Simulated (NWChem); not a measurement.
```csv
,SMILES,formula,geometry optimised at
A,C/C=N/[SiH2]F,C2H6FNSi,B3LYP/6-31G* (spherical d)
B,FB(Cl)Cl,BCl2F,PBE0/def2-SVP
C,C(=C/F)/C(=C)F,C4H4F2,PBE0/def2-SVP
D,OC[SiH2]Cl,CH5ClOSi,B3LYP/6-31G* (spherical d)
```

Q: Rank by vertical ionisation energy (ΔSCF), lowest first, as NWChem gives it at B3LYP/6-31G*. Flexible species stand in one conformer each, which need not be the lowest.

A: C (8.64 eV), A (9.39 eV), D (9.78 eV), B (11.76 eV)
